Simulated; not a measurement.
Total energies of W(NMe)2F2 (C2H6F2N2W) from the program at BLYP-D4/def2-TZVPD, gas phase (1 Eh = 27.2114 eV = 2625.5 kJ/mol). The reference geometry is relaxed at PBE0-D4/def2-SVP.

```json
{"state": "charge 0 singlet", "geometry": "reference", "energy (Eh)": "-456.39059"}
{"state": "charge -1 doublet", "geometry": "reference", "energy (Eh)": "-456.37575"}
{"state": "free W atom (quintet)", "geometry": "–", "energy (Eh)": "-66.90566"}
{"state": "free N atom (quartet)", "geometry": "–", "energy (Eh)": "-54.58949"}
{"state": "free C atom (triplet)", "geometry": "–", "energy (Eh)": "-37.84663"}
{"state": "free H atom (doublet)", "geometry": "–", "energy (Eh)": "-0.49755"}
{"state": "free F atom (doublet)", "geometry": "–", "energy (Eh)": "-99.76229"}
```

In the def2 sets W takes a core potential; there is no spin–orbit coupling.

Problem. Work out the vertical electron affinity, to the doublet.

Solution. E(charge 0 singlet) − E(charge -1 doublet) = -456.39059 − (-456.37575) = -0.01484 Eh = -0.40 eV; negative, so the extra electron isn't bound.

Problem. What is the binding energy per atom against free atoms?

Solution. Atoms: 1 × (-66.90566) + 2 × (-54.58949) + 2 × (-37.84663) + 6 × (-0.49755) + 2 × (-99.76229) = -454.28778 Eh. Binding: -454.28778 − (-456.39059) = 2.10281 Eh = 57.22 eV, or 4.40 eV for each of 13 atoms (no zero-point energy, no counterpoise term).

At BLYP-D4/def2-TZVPD the highest occupied level of the charge -1 doublet lies above zero (up to 2.21 eV). By energy differences it is unbound by 0.40 eV (vertical, against the charge 0 singlet, at BLYP-D4/def2-TZVPD) and held by the finite basis.

Of two timed runs behind this (BLYP-D4/def2-TZVPD single point; inputs of 13 atoms), the shorter took 6.5 s of wall time and the longer 17 s, on 4 threads of Arm Neoverse V1. Launch command: `dft run in.yaml --threads 4 --pin off --events-out ev --progress --plain --max-ram 4787MiB`. The hosts were shared with other jobs. The program was a development build.
